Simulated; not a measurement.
Fr16+, configuration [Xe] 4f14 5d3.

All-electron calculation, non-relativistic Kohn-Sham, LB94 model potential, spin-polarised, spherical densities, point nucleus; open shells are filled with parallel spins first (spin-orbit coupling, left out, can overturn this in heavy ions); relativity is left out, which matters for an element this heavy. Program: a radial shooting solver on a logarithmic mesh with Libxc functionals.

Energy parts (eV):
part                   energy
kinetic             610376.97
electron-nucleus  -1426571.60
Hartree             217283.11
(The LB94 potential has no energy functional, so no total or exchange-correlation energy is given.)

Orbitals (lengths in bohr, moments of r in powers of bohr; r(max) is where P^2 peaks):
orbital  occ.  eigenvalue (eV)      <r>   r(max)       <r^4>      <r^2>
1s up       1        -89945.93  0.01738  0.01154   4.093e-07  0.0004033
1s down     1        -89945.97  0.01738  0.01154   4.093e-07  0.0004033
2s up       1        -15673.98  0.07286  0.06252  0.00006460   0.006217
2s down     1        -15673.65  0.07286  0.06252  0.00006460   0.006216
2p up       3        -15150.80  0.06146  0.04841  0.00004014   0.004569
2p down     3        -15150.62  0.06146  0.04841  0.00004013   0.004569
3s up       1        -4099.099   0.1822   0.1696    0.002112    0.03776
3s down     1        -4098.983   0.1821   0.1696    0.002111    0.03776
3p up       3        -3844.553   0.1730   0.1591    0.001842    0.03454
3p down     3        -3844.354   0.1730   0.1591    0.001842    0.03454
3d up       5        -3367.937   0.1502   0.1242    0.001191    0.02628
3d down     5        -3367.511   0.1502   0.1242    0.001191    0.02628
4s up       1        -1218.963   0.3933   0.3732     0.04282     0.1738
4s down     1        -1218.651   0.3935   0.3733     0.04292     0.1740
4p up       3        -1103.807   0.3937   0.3705     0.04457     0.1754
4p down     3        -1103.504   0.3940   0.3707     0.04469     0.1756
4d up       5        -889.8119   0.3922   0.3591     0.04779     0.1766
4d down     5        -889.5381   0.3926   0.3593     0.04793     0.1769
4f up       7        -595.9893   0.3840   0.3081     0.05307     0.1727
4f down     7        -595.8250   0.3843   0.3082     0.05319     0.1730
5s up       1        -474.1769   0.8002   0.7688      0.6966     0.7125
5s down     1        -473.5594   0.7978   0.7669      0.6893     0.7085
5p up       3        -429.6405   0.8306   0.7934      0.8205     0.7697
5p down     3        -428.8356   0.8279   0.7912      0.8119     0.7652
5d up       3        -351.2270   0.9020   0.8516       1.178     0.9130
5d down     0        -350.0941   0.8990   0.8485       1.167     0.9077
6s up       0        -255.5232    1.412    1.427       6.476      2.210
6s down     0        -254.4741    1.415    1.428       6.534      2.220
6p up       0        -236.0879    1.473    1.492       7.752      2.412
6p down     0        -235.1664    1.477    1.493       7.830      2.425

The highest occupied level is 5d up at -351.23 eV. The spin density at the nucleus is -2.448 e/bohr^3 (1s 0.120, 2s -1.164, 3s 0.612, 4s 2.422, 5s -4.438). Summed over all electrons, <r^2> = 14.94 bohr^2, which gives a Langevin (diamagnetic) susceptibility term of -11.8 x 10^-6 cm^3/mol. The electron density at the nucleus is 4.745e+05 e/bohr^3. Spin moment in Bohr magnetons: 3.

Cost: the calculation behind this needed 0.38 s of wall time on one thread (processor not recorded).
